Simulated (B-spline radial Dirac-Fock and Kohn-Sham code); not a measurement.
**Satellites and hypersatellites of the K lines of At⁴⁺**

System: the At⁴⁺ ion, configuration [Xe] 4f14 5d10 6s2 6p1.

Input file task.json (cfg lists n, l and occupation; rrms is the nuclear radius in fm):

```json
{"items": [{
  "Z": 85,
  "q": 4,
  "cfg": [[1, 0, 2], [2, 0, 2], [2, 1, 6], [3, 0, 2], [3, 1, 6], [3, 2, 10], [4, 0, 2], [4, 1, 6], [4, 2, 10], [4, 3, 14], [5, 0, 2], [5, 1, 6], [5, 2, 10], [6, 0, 2], [6, 1, 1]],
  "A": 210,
  "rrms": 5.5391,
  "do": ["binding", "quiet", "double"]
}]}
```

Launch: `python xray_run.py task.json out`

The computed values come from a radial B-spline solver: multi-electron Dirac-Fock with separately optimised hole states, Breit and Lamb-shift corrections added in first order. Each two-hole energy is an average over J within one jj subconfiguration, not an observable level; in light atoms, where LS coupling holds, the j-resolved values are not observed lines, and for a K spectator the Kα1 hypersatellite is nearly forbidden. The model has no electron correlation.

Lines without a spectator: Kα2 (K-L2) 78942.6 eV, Kα1 (K-L3) 81512.6 eV, Kβ3 (K-M2) 91718.7 eV, Kβ1 (K-M3) 92303.8 eV. Shifts in eV with one spectator hole (a dash: not computed, or left out as unreliable):

```
spectator hole      Kα2      Kα1      Kβ3      Kβ1
        K (1s)  +1221.9  +1348.5  +1591.9  +1622.1
    L2 (2p1/2)   +165.4   +232.7        –   +417.5
    L3 (2p3/2)   +106.0   +123.6   +282.2        –
    M2 (3p1/2)        –    +38.8    +69.0    +82.4
    M3 (3p3/2)   +17.26        –    +52.2    +54.2
    M4 (3d3/2)    +5.35    +2.30        –        –
    M5 (3d5/2)    -0.77    +4.26        –        –
```

Run: 90 s of CPU time on 1 thread of Intel(R) Xeon(R) Platinum 8259CL CPU @ 2.50GHz (shared host), peak memory 0.64 GiB.
